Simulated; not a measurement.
Consider the formal exchange of groups at the Si–C bond: `[SiH3]C1=CN1` + `O[SiH]1C[Se]1` → `[SiH3][SiH]1C[Se]1` + `OC1=CN1`.

Calculated with an electronic-structure code (gas phase, PBE0-D4/def2-TZVP geometries, no zero-point term in ΔE). CBS: MP2 limit from def2 TZ/QZ plus the TZ coupled-cluster correction, frozen cores. DFT in def2-TZVPP. For Se outer-core shells are correlated without core-valence functions, which leaves a few kJ/mol of doubt a bond. Scalar relativity is left out up to krypton. Each species was taken in one conformer, which may not be the lowest.

```csv
level,ΔE (eV)
ωB97M-V,1.75
MP2/CBS(def2),1.91
```

Task: What does CCSD(T)/CBS give? (Estimate.)

Result: The calculation gave: +1.80 eV. The listed levels differ from it by -0.05, 0.11 eV.

Largest T1 diagnostic among the species: 0.014.

From PBE to PBE0 (25 % exact exchange), in def2-TZVPP and without D4, ΔE moves by +0.09 eV. In def2-TZVPP, CCSD(T) changes the Hartree–Fock value by −0.15 eV (the triples alone add −0.04 eV) and MP2 changes it by −0.04 eV.

CCSD(T)/CBS has its own doubt, a few kJ/mol and more with outer-core shells, so smaller differences from it don't rank the levels.

Wall times of runs on species here (7 to 10 atoms): PBE0-D4/def2-TZVPP single point (4 runs), 1.4 to 4.3 s each; PBE0-D4/def2-TZVP vibrational analysis (3 runs), 46 s to 2.1 min each. They ran on 2 to 4 threads of Arm Neoverse V1 or Arm Neoverse V2. The hosts were shared, and the program was a development build.
